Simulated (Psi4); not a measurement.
C₂H₇BCl₂O (SMILES CB(Cl)Cl.CO), singlet, at a GFN2-xTB geometry, atoms displaced at random by about 0.03 Å a coordinate; PBE/STO-3G, gradient in Psi4.

The Psi4 input:
```
memory 2 GB

molecule {
0 1
  B     0.06353331    0.20942143   -0.33065564
  Cl    1.69895342   -0.30015507   -0.86581555
  Cl    0.09094679    1.15809465    1.23326050
  C    -0.94515705    0.74346023   -1.38120931
  H    -1.91965698    1.05256856   -0.98563296
  H    -1.09375544    0.10694833   -2.18969226
  H    -0.46419011    1.69228883   -1.87971558
  C    -1.87839809   -1.40416131    0.63902203
  O    -0.53207190   -1.23749242    0.22556379
  H    -2.53126902   -1.26878579   -0.21364251
  H    -2.11754199   -0.57437103    1.31878483
  H    -2.01036411   -2.30628727    1.17093356
  H    -0.21746374   -1.90774350   -0.39069549
symmetry c1
no_reorient
no_com
}

set basis sto-3g

gradient('pbe')
print_variables()
```

It wrote (shortened):

```
gradient() will perform analytic gradient computation.

   => Loading Basis Set <=

    Name: STO-3G
    Role: ORBITAL
    Keyword: BASIS

         ---------------------------------------------------------
                                   SCF
               by Justin Turney, Rob Parrish, Andy Simmonett
                          and Daniel G. A. Smith
                              RKS Reference
         ---------------------------------------------------------

  ==> Geometry <==

    Molecular point group: c1
    Full point group: C1

    Geometry (in Angstrom), charge = 0, multiplicity = 1:

       Center              X                  Y                   Z               Mass
    ------------   -----------------  -----------------  -----------------  -----------------
         B            0.063533310000     0.209421430000    -0.330655640000    11.009305360000
         CL           1.698953420000    -0.300155070000    -0.865815550000    34.968852682000
         CL           0.090946790000     1.158094650000     1.233260500000    34.968852682000
         C           -0.945157050000     0.743460230000    -1.381209310000    12.000000000000
         H           -1.919656980000     1.052568560000    -0.985632960000     1.007825032230
         H           -1.093755440000     0.106948330000    -2.189692260000     1.007825032230
         H           -0.464190110000     1.692288830000    -1.879715580000     1.007825032230
         C           -1.878398090000    -1.404161310000     0.639022030000    12.000000000000
         O           -0.532071900000    -1.237492420000     0.225563790000    15.994914619570
         H           -2.531269020000    -1.268785790000    -0.213642510000     1.007825032230
         H           -2.117541990000    -0.574371030000     1.318784830000     1.007825032230
         H           -2.010364110000    -2.306287270000     1.170933560000     1.007825032230
         H           -0.217463740000    -1.907743500000    -0.390695490000     1.007825032230

  Running in c1 symmetry.

  Rotational constants: A =      0.07894  B =      0.06041  C =      0.04816 [cm^-1]
  Rotational constants: A =   2366.71105  B =   1810.97705  C =   1443.72500 [MHz]
  Nuclear repulsion =  372.891443379197995

  Charge       = 0
  Multiplicity = 1
  Electrons    = 66
  Nalpha       = 33
  Nbeta        = 33

  ==> Algorithm <==

  SCF Algorithm Type is DF.
  DIIS enabled.
  MOM disabled.
  Fractional occupation disabled.
  Guess Type is SAD.
[...]
  @DF-RKS Final Energy: -1088.02915209829803
    Total Energy =                      -1088.0291520982980273
[...]

   => Composite Functional: PBE <=

    PBE GGA Exchange-Correlation Functional

    J.P. Perdew et. al., Phys. Rev. Lett., 77(18), 3865-3868, 1996

    Deriv               =              1
    GGA                 =           TRUE
    Meta                =          FALSE

    Exchange Hybrid     =          FALSE
    MP2 Hybrid          =          FALSE

   => Exchange Functionals <=

    1.0000     XC_GGA_X_PBE

   => Correlation Functionals <=

    1.0000     XC_GGA_C_PBE

   => LibXC Density Thresholds  <==

    XC_GGA_C_PBE:  1.00E-12
    XC_GGA_X_PBE:  1.00E-15

   => Molecular Quadrature <=

    Radial Scheme          =       TREUTLER
    Pruning Scheme         =           NONE
    Nuclear Scheme         =       TREUTLER

    Blocking Scheme        =         OCTREE
    BS radius alpha        =              1
    Pruning alpha          =              1
    Radial Points          =             75
    Spherical Points       =            302
    Total Points           =         270918
    Total Blocks           =           2065
    Max Points             =            256
    Max Functions          =             41
    Weights Tolerance      =       1.00E-15

  -Total Gradient:
     Atom            X                  Y                   Z
    ------   -----------------  -----------------  -----------------
       1        0.018229862374     0.006021960599    -0.032055857669
       2       -0.024590929856     0.012097238891     0.016008650190
       3        0.001426385738    -0.013892169882    -0.015452095350
       4       -0.023182676047    -0.080933215313     0.007990666656
       5        0.003599139849    -0.001607458863    -0.004065379312
       6        0.011032229891     0.040094694764     0.044204676633
       7        0.019883920413     0.030646762112    -0.020827216530
       8        0.025358215352    -0.038364298262     0.004052326410
       9       -0.042022283893    -0.052335416536    -0.033830014401
      10        0.022053847231     0.008378291312     0.019005569249
      11       -0.004811777652    -0.009218730525    -0.008678274954
      12        0.006647736868     0.045684879486    -0.017798894324
      13       -0.013599330869     0.053414290047     0.041444458889

  Variable Map:
  ----------------------------------------------------------------------------
[...]
  Array Variable Map:
  ----------------------------------------------------------------------------
[...]
[...]
```
